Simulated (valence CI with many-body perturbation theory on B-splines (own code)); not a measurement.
## A CI+MBPT run for Rg⁶⁺

Computed by valence CI with perturbative core correlation (CI+MBPT): five valence electrons over a frozen Dirac-Fock core [Rn] 5f14, radial functions for each j: 3 s, 3 p, 2 d, 2 f, with the one-electron correlation potential Σ1 (screened to all orders), the two-electron term Σ2, the three-electron term Σ3, Breit, model QED; selected single and double excitations, second order for the rest, scaled by the run's own slope (own B-spline code, finite nucleus).

Command, and the settings that its task file holds:

```sh
python run_cv.py task.json out
```

```
atom Rg  Z=111  mass_number=282  rms_radius_fm=6.0522
core [Rn] 5f14
valence 6d5
avg = 1
basis = S
breit = 1
cap = 10000
capref = 1200
cscale = 1
de = 0.0
dress = 0
eps = 2e-08
extrap = 1
h = 0.27
hh = 1
l2 = 3
lcore = 6
maxit = 60
n2 = 5
natural = 1
nlev = 21
nno = [0, 0, 0, 0, 0]
nroot = 26
nsp = [3, 3, 2, 2, 0]
pt2 = 1
qed = 1
rpa = 1
s1 = 1
s2 = 1
s3 = 1
screen = 1
tol = 2e-05
whole = 1
```

It took 68 s on 1 thread of Arm Neoverse V1, on a shared host.

Log. The first blocks belong to the next ion, which gives the ionisation energy. Fields: 2J, parity (1 odd), roots, reference size, generating configurations, candidates as configurations/state functions, variational space P, stored matrix elements, Davidson steps; e2 is the range of second-order energies in hartree. The first line gives the box (bohr), its intervals, the orbitals and the steps of their self-consistent field. Window is the range of levels sought, series limit the energy at which the first omitted orbital would enter, core excitation an estimate of the first excitation out of the core, left out the lowest levels not solved, and shifts from estimates the range by which levels moved from their first estimate, all in cm⁻¹.

```
rmax 13.7 intervals 62 orbitals 17 references ['6d5', '6d4 7s', '6d3 7s2', '6d4 7p', '6d3 7s 7p'] scf 7 t 1.6
2J=0 par=0 roots 2 ref 9 generators 6 cand 342/543 P 221/366 nnz 0 it 0
2J=0 par=0 roots 2 ref 9 generators 16 cand 783/1442 P 390/699 nnz 0 it 0
   second order: generators 31 cand 885/1538 e2 -0.00000 -0.00000
reference levels 512, estimated 40, window 70403 1/cm; series limit 452581, core excitation 349500
2J=5 par=0 roots 7 ref 29 generators 13 cand 843/15941 P 332/3535 nnz 2.6e+06 it 5
2J=5 par=0 roots 7 ref 29 generators 29 cand 1844/36055 P 656/7783 nnz 8.2e+06 it 8
   second order: generators 79 cand 2986/54535 e2 -0.00004 -0.00002
2J=3 par=0 roots 5 ref 24 generators 11 cand 631/9538 P 420/3528 nnz 2.2e+06 it 5
2J=3 par=0 roots 5 ref 24 generators 32 cand 2049/31117 P 711/6625 nnz 5.5e+06 it 9
   second order: generators 74 cand 2815/42570 e2 -0.00004 -0.00002
2J=7 par=0 roots 5 ref 23 generators 11 cand 752/15185 P 319/3514 nnz 2.7e+06 it 4
2J=7 par=0 roots 5 ref 23 generators 21 cand 1522/33132 P 600/7252 nnz 7.6e+06 it 7
   second order: generators 62 cand 2747/54630 e2 -0.00005 -0.00003
2J=1 par=0 roots 4 ref 15 generators 10 cand 509/5090 P 473/2490 nnz 0 it 7
2J=1 par=0 roots 4 ref 15 generators 25 cand 1564/13512 P 749/4230 nnz 2.1e+06 it 8
   second order: generators 71 cand 2663/22946 e2 -0.00004 -0.00002
2J=11 par=0 roots 3 ref 8 generators 8 cand 661/12943 P 325/2791 nnz 1.6e+06 it 4
2J=11 par=0 roots 3 ref 8 generators 19 cand 1330/24831 P 468/4572 nnz 3.5e+06 it 5
   second order: generators 56 cand 2427/38284 e2 -0.00004 -0.00003
2J=9 par=0 roots 4 ref 17 generators 12 cand 677/13672 P 377/3510 nnz 2.5e+06 it 4
2J=9 par=0 roots 4 ref 17 generators 29 cand 1925/34510 P 633/6465 nnz 6.1e+06 it 5
   second order: generators 70 cand 2913/52228 e2 -0.00005 -0.00003
2J=13 par=0 roots 1 ref 3 generators 3 cand 482/4778 P 181/1304 nnz 0 it 4
2J=13 par=0 roots 1 ref 3 generators 5 cand 758/11153 P 252/2166 nnz 0 it 4
   second order: generators 20 cand 1976/26117 e2 -0.00003 -0.00003
left out: unestimated 100932, estimated 78314, shifts from estimates -12 to 0
operators 8.7
```

The Davidson iterations converged. The settings are bad on purpose, so the numbers may not be properties of the ion.

No measured spectrum was set against this ion. As an estimate, terms of the open shell hold to 2 to 4 % of their energy, and close levels can change places; different configurations can be misplaced against each other by 1,000 to 8,000 cm⁻¹. Only levels of the ground parity were solved; by the run's estimate the other parity begins above the list, which can be wrong where configurations are misplaced. The start configuration was taken from a lighter ion of the sequence.

```yaml
Valence_energy: -21.40965 hartree
Ionisation_energy: 82.147 eV
Reference_configurations_for_the_orbitals: 6d5, 6d4 7s, 6d3 7s2, 6d4 7p, 6d3 7s 7p
Radial_orbitals: 17
Box_radius: 13.7 bohr
Largest_variational_space: 7783
Lowest_levels: (6d3/2^4 6d5/2) J=5/2 0.0000, (6d3/2^3 6d5/2^2) J=5/2 [a] 2.449, (6d3/2^3 6d5/2^2) J=3/2 [a] 3.914, (6d3/2^3 6d5/2^2) J=7/2 [a] 3.924, (6d3/2^3 6d5/2^2) J=1/2 4.218, (6d3/2^3 6d5/2^2) J=11/2 4.359, (6d3/2^3 6d5/2^2) J=5/2 [b] 4.639, (6d3/2^3 6d5/2^2) J=9/2 4.667, (6d3/2^3 6d5/2^2) J=7/2 [b] 5.533, (6d3/2^4 7s) J=1/2 6.071, (6d3/2^2 6d5/2^3) J=5/2 [a] 6.244, (6d3/2^3 6d5/2^2) J=3/2 [b] 6.507, (6d3/2^2 6d5/2^3) J=7/2 [a] 7.016, (6d3/2^2 6d5/2^3) J=1/2 7.366 eV
```

Levels are named by their leading jj configuration (3d3/2^4 stands for four electrons in 3d with j = 3/2), which in mixed levels can hold well under half, so a name can repeat and another be missing. Letters in brackets count levels of one name in rising energy.
